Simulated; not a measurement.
Problem. Isoelectronic series with 8 electrons, all held in the configuration [He] 2s2 2p4, which need not be the ground one along the series. Method: scalar-relativistic Kohn-Sham, PBEsol, spin-polarised, spherical densities, finite nucleus; open shells are filled with parallel spins first (spin-orbit coupling, left out, can overturn this in heavy ions); Fermi nuclear charge, rms radius of each element as measured or else 0.836 A^(1/3) + 0.57 fm; computed with a radial shooting solver on a logarithmic mesh with Libxc functionals. Total energies (hartree) and orbital eigenvalues (eV):

ion,E (hartree),2p down,2p up,2s down,2s up
O,-74.80534,-7.0991,-10.1801,-21.8234,-25.0530
S8+,-365.85915,-353.4406,-363.6101,-403.7158,-412.5023
Cr16+,-884.98992,-1140.815,-1158.003,-1232.225,-1246.556
Ge24+,-1637.27601,-2371.648,-2395.894,-2517.311,-2537.273
Zr32+,-2630.45929,-4053.212,-4084.582,-4278.228,-4303.967
Ba48+,-5385.8475,-8811.880,-8857.785,-9348.035,-9385.986
Gd56+,-7180.9813,-11917.76,-11971.13,-12745.26,-12789.77
Hf64+,-9285.1714,-15532.21,-15593.20,-16802.33,-16853.80
Hg72+,-11730.8327,-19677.48,-19746.28,-21611.54,-21670.46
Ra80+,-14560.9980,-24379.49,-24456.33,-27299.31,-27366.28
Cm88+,-17835.7877,-29668.12,-29753.28,-34046.39,-34122.13
Rf96+,-21638.5003,-35577.82,-35671.64,-42112.90,-42198.29

Estimate the row of Cd40+.

Solution. E (hartree) -3875.23132; 2p down -6195.644; 2p up -6234.226; 2s down -6542.566; 2s up -6574.282.

Timing: 13 timed runs behind this took 0.07 to 2.5 s of wall time each (median 0.08 s), on one thread of Arm Neoverse V2. The hosts were shared, so the times are rough.
